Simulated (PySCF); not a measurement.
# Magnetic susceptibility: SMILES N#Cc1cn[se]c1S, C4H2N2SSe

Molfile (atoms numbered from 1):
```
C4H2N2SSe
     RDKit          3D

 10 10  0  0  0  0  0  0  0  0999 V2000
    1.0690    2.5141   -0.1666 N   0  0  0  0  0  0  0  0  0  0  0  0
    0.4868    1.5258   -0.1177 C   0  0  0  0  0  0  0  0  0  0  0  0
   -0.1675    0.2886   -0.0496 C   0  0  0  0  0  0  0  0  0  0  0  0
   -1.5711    0.1005   -0.1693 C   0  0  0  0  0  0  0  0  0  0  0  0
   -2.0447   -1.1031   -0.0862 N   0  0  0  0  0  0  0  0  0  0  0  0
   -0.7474   -2.3029    0.1729 Se  0  0  0  0  0  2  0  0  0  0  0  0
    0.4943   -0.9154    0.1474 C   0  0  0  0  0  0  0  0  0  0  0  0
    2.2075   -1.1552    0.3477 S   0  0  0  0  0  0  0  0  0  0  0  0
   -2.2566    0.9186   -0.3258 H   0  0  0  0  0  0  0  0  0  0  0  0
    2.5385    0.1336    0.2246 H   0  0  0  0  0  0  0  0  0  0  0  0
  1  2  3  0
  2  3  1  0
  3  4  1  0
  4  5  2  0
  5  6  1  0
  6  7  1  0
  7  8  1  0
  7  3  2  0
  4  9  1  0
  8 10  1  0
M  END
```

Computed, not measured: GIAO BHandHLYP/pcSseg-1 magnetisability, rotational g tensor and spin-rotation constants, non-relativistic, gas phase (PySCF). Geometry: GFN2-xTB.

The calculation is non-relativistic, which matters for the atoms heavier than Zn.

(1) What are the magnetisability and the molar susceptibility?

(2) Split it along the inertial axes a, b, c into diamagnetic and paramagnetic parts about the centre of mass, with the quadrupole moment.

(3) And the rotational g tensor?

Results:

(1) Isotropic -1413 × 10⁻³⁰ J/T², or -85.1 × 10⁻⁶ cm³/mol; principal values -1829, -1301, -1109 × 10⁻³⁰ J/T², anisotropy 645 × 10⁻³⁰ J/T² (root of half the summed squared differences of the principal values). The susceptibility is in cgs units.

(2) 
```
axis  χ (10⁻⁶ cm³/mol)  diamagnetic (10⁻⁶ cm³/mol)  paramagnetic (10⁻⁶ cm³/mol)  summed x² of all electrons (Å²)  quadrupole Θ (D Å)
   a             -72.7                      -678.1                        605.4                            255.2              -11.85
   b             -72.5                     -1142.5                       1070.1                            145.8               +9.33
   c            -110.1                     -1701.1                       1591.0                             14.1               +2.52
```
Anisotropies 2χaa − χbb − χcc = +37.2 and 2χbb − χaa − χcc = +37.9 × 10⁻⁶ cm³/mol. Θ is traceless in Buckingham's convention.

(3) 
| axis | rotational constant (GHz) | g | nuclear part | electronic part |
| --- | --- | --- | --- | --- |
| a | 1.9869 | -0.0399 | 0.5252 | -0.5651 |
| b | 1.0134 | -0.0264 | 0.4830 | -0.5094 |
| c | 0.6711 | -0.0044 | 0.4973 | -0.5016 |

Asymmetric top; isotopes 12C, 1H, 14N, 32S, 80Se; no vibrational averaging.

The PySCF run behind this (10 atoms in its input) took 33 s (wall time) on one thread of Arm Neoverse V1, with a peak memory of 0.81 GiB. The host was shared, so the time is rough.
